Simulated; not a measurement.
Ne3+, configuration [He] 2s2 2p3. Calculated with a radial shooting solver on a logarithmic mesh with Libxc functionals: scalar-relativistic Kohn-Sham, PBE, spin-polarised, spherical densities, finite nucleus; open shells are filled with parallel spins first; Fermi nuclear charge, rms radius 3.0055 fm.

Local quantities along the radius. ELF = 1/(1 + alpha^2) is the electron localisation function; alpha = (tau - tau_W)/tau_unif compares the Pauli kinetic energy density with that of the uniform gas (summed over spins). tau is taken from the large components.

| r (bohr) | ELF | alpha |
|---|---|---|
| 0.008303 | 1.000 | 0.004355 |
| 0.01014 | 1.000 | 0.004567 |
| 0.01239 | 1.000 | 0.004845 |
| 0.01513 | 1.000 | 0.005215 |
| 0.01863 | 1.000 | 0.005736 |
| 0.02275 | 1.000 | 0.006424 |
| 0.02779 | 1.000 | 0.007386 |
| 0.03394 | 1.000 | 0.008772 |
| 0.04146 | 1.000 | 0.01084 |
| 0.05104 | 1.000 | 0.01422 |
| 0.06234 | 1.000 | 0.01964 |
| 0.07614 | 0.999 | 0.02917 |
| 0.093 | 0.998 | 0.04730 |
| 0.1136 | 0.993 | 0.08499 |
| 0.1387 | 0.972 | 0.1709 |
| 0.1708 | 0.866 | 0.3940 |
| 0.2086 | 0.547 | 0.9100 |
| 0.2548 | 0.240 | 1.779 |
| 0.3113 | 0.175 | 2.169 |
| 0.3802 | 0.317 | 1.467 |
| 0.4643 | 0.638 | 0.7529 |
| 0.5717 | 0.835 | 0.4441 |
| 0.6983 | 0.890 | 0.3511 |
| 0.8529 | 0.894 | 0.3444 |
| 1.042 | 0.858 | 0.4062 |
| 1.272 | 0.751 | 0.5764 |
| 1.554 | 0.500 | 1.001 |
| 1.913 | 0.163 | 2.263 |
| 2.337 | 0.023 | 6.526 |
| 2.854 | 0.001 | 25.87 |

On this mesh the ELF has minima near r = 0.31 bohr, which separate the shells, and maxima near 0.77 (0.90).

Self-consistent cycle (total energy in hartree, residual of the potential): 1: -123.886611, 3e+00; 2: -124.169214, 2e+00; 3: -124.358236, 8e-02; 4: -124.358769, 5e-02; 5: -124.358925, 2e-03; 6: -124.358926, 4e-05; 7: -124.358926, 9e-06; 8: -124.358926, 5e-07; 9: -124.358926, 3e-07; 10: -124.358926, 3e-07; 11: -124.358926, 5e-07; 12: -124.358926, 4e-09; 13: -124.358926, 3e-09; 14: -124.358926, 5e-09; 15: -124.358926, 1e-09.

Time and hardware: the calculation behind this took 0.12 s on one thread of Arm Neoverse N1. The host was shared with other jobs.
